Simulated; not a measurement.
Start from `C[O][SnH]([SH])[Cl]` and change one atom or group to get `C[O][Sn]([SH])([Cl])[Cl]`.

PBE0-D4/def2-TZVP geometries, multiplicity 1. Each molecule was computed in one conformer, which needn't be the lowest.

Elements past krypton have def2 core potentials.

```
                                          property  `C[O][SnH]([SH])[Cl]`
size of the dipole moment (ωB97M-V/def2-TZVPP) / D                   0.79
             LUMO energy (ωB97M-V/def2-TZVPP) / eV                   0.46
                 LUMO energy (PBE/def2-TZVPP) / eV                  -2.43
                 HOMO energy (PBE/def2-TZVPP) / eV                  -6.55
    size of the dipole moment (PBE/def2-TZVPP) / D                   0.73
                HOMO energy (PBE0/def2-TZVPP) / eV                  -7.93
```

Give the same properties after the change, and the shifts. (Estimate.)

The program gave:
| property | `C[O][Sn]([SH])([Cl])[Cl]` | shift |
| --- | --- | --- |
| size of the dipole moment (ωB97M-V/def2-TZVPP) / D | 1.52 | 0.73 |
| LUMO energy (ωB97M-V/def2-TZVPP) / eV | -0.39 | -0.85 |
| LUMO energy (PBE/def2-TZVPP) / eV | -3.30 | -0.87 |
| HOMO energy (PBE/def2-TZVPP) / eV | -6.86 | -0.31 |
| size of the dipole moment (PBE/def2-TZVPP) / D | 1.65 | 0.92 |
| HOMO energy (PBE0/def2-TZVPP) / eV | -8.27 | -0.34 |

With PBE0 the HOMO falls by 0.34 eV and the LUMO falls by 0.89 eV, so the gap narrows by about 0.55 eV. PBE moves the HOMO by -0.31 eV and ωB97M-V by -0.34 eV. Dipoles are sizes alone; their direction can turn.

Positive LUMOs are unbound, so they and the gaps depend on the basis.

Wall-clock times of runs on species here (10 atoms): PBE0-D4/def2-TZVPP single point (2 runs), 2.8 to 6.5 s each on 2 to 4 threads, plus one NVIDIA H100 GPU for one of the runs; PBE0-D4/def2-TZVP vibrational analysis, 2.4 min on 4 threads. The processor was AMD EPYC 7R13 (where recorded). Some hosts and some GPUs were shared, and the program was a development build.
